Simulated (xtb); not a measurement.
Here is a job for xtb.
```
$ xtb mol.xyz --gfn 2 --chrg 1 --uhf 1 --hess --json

# file mol.xyz
2

Cl    -0.00000000    -0.00000000    -0.98043196
Cl     0.00000000     0.00000000     0.98043196
```

### Question
Give the harmonic frequencies (imaginary ones negative) at the level GFN2-xTB.

### Answer
513 cm⁻¹

### Question
Give the total energy at the level GFN2-xTB.

### Answer
-8.4964 Eh
